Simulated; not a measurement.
Geometry optimisation, RKS CAM-B3LYP/6-31G* in the program.

Input file:

```yaml
crystal:
  periodic: [false, false, false]
  atoms:
    - { symbol: Al, position_ang: [0.031637, 0.784608, -0.449182] }
    - { symbol: H, position_ang: [-0.149293, -0.236385, 2.109099] }
    - { symbol: C, position_ang: [1.711127, -0.079708, -0.997349] }
    - { symbol: H, position_ang: [1.6175, -1.166006, -1.1026] }
    - { symbol: H, position_ang: [1.99986, 0.298796, -1.987477] }
    - { symbol: H, position_ang: [2.554298, 0.126801, -0.331638] }
    - { symbol: C, position_ang: [-1.670511, -0.020583, -1.014741] }
    - { symbol: H, position_ang: [-1.791893, -1.033127, -0.610159] }
    - { symbol: H, position_ang: [-2.552542, 0.558242, -0.726786] }
    - { symbol: H, position_ang: [-1.696303, -0.128408, -2.106729] }
    - { symbol: Si, position_ang: [0.119779, 2.811381, 0.743491] }
    - { symbol: H, position_ang: [0.911049, 2.680026, 2.002855] }
    - { symbol: H, position_ang: [0.772834, 3.916024, -0.021233] }
    - { symbol: H, position_ang: [-1.219973, 3.320744, 1.159842] }
    - { symbol: H, position_ang: [-0.056371, 0.459396, 1.993006] }
basis:
  gaussian: { orbitals: "6-31G*" }
hamiltonian:
  xc: cam_b3lyp
relax:
  f_tol: 0.03
  max_steps: 50
```

Launched with:

```bash
$ dft run input.yaml --threads 4 --pin off --max-ram 5120MiB --backend cpu --events-out ev --progress --plain --runs-dir out
```

**Question.** Where does it end, and by what steps?

**Answer.** The run converged. The force dipped under the threshold on the way, but the program's further checks kept it going. After 22 steps the energy has fallen by 0.162 eV; H15 moved furthest, 0.73 Å.

| step | energy less start (eV) | largest force component (eV/Å) | accepted |
| --- | --- | --- | --- |
| 0 | 0.0000 | 1.528 | yes |
| 1 | -0.1302 | 0.184 | yes |
| 2 | -0.1478 | 0.163 | yes |
| 3 | -0.1249 | 0.352 | no |
| 4 | -0.1512 | 0.115 | yes |
| 5 | -0.1534 | 0.172 | yes |
| 6 | -0.1492 | 0.295 | no |
| 7 | -0.1551 | 0.056 | yes |
| 8 | -0.1565 | 0.030 | yes |
| 9 | -0.1568 | 0.206 | yes |
| 10 | -0.1579 | 0.076 | yes |
| 11 | -0.1584 | 0.007 | yes |
| 12 | -0.1584 | 0.148 | yes |
| 13 | -0.1593 | 0.032 | yes |
| 14 | -0.1598 | 0.009 | yes |
| 15 | -0.1596 | 0.157 | no |
| 16 | -0.1603 | 0.022 | yes |
| 17 | -0.1596 | 0.186 | no |
| 18 | -0.1606 | 0.043 | yes |
| 19 | -0.1608 | 0.084 | yes |
| 20 | -0.1607 | 0.100 | no |
| 21 | -0.1612 | 0.041 | yes |
| 22 | -0.1615 | 0.027 | yes |

```xyz
15
Properties=species:S:1:pos:R:3
Al 0.039 0.813 -0.461
H -0.376 -0.715 1.962
C 1.730 -0.072 -0.921
H 1.610 -1.146 -1.099
H 2.143 0.359 -1.843
H 2.499 0.057 -0.152
C -1.677 -0.004 -0.947
H -1.656 -1.096 -0.854
H -2.522 0.369 -0.357
H -1.909 0.212 -1.999
Si 0.127 3.042 0.585
H 0.929 3.038 1.844
H 0.772 4.053 -0.304
H -1.211 3.592 0.943
H 0.083 -0.209 2.262
```

Whether the end is a true minimum wasn't checked by a vibrational analysis.

The run took 44 s on 4 threads of Arm Neoverse V1, on a shared host, peak memory 0.24 GiB.
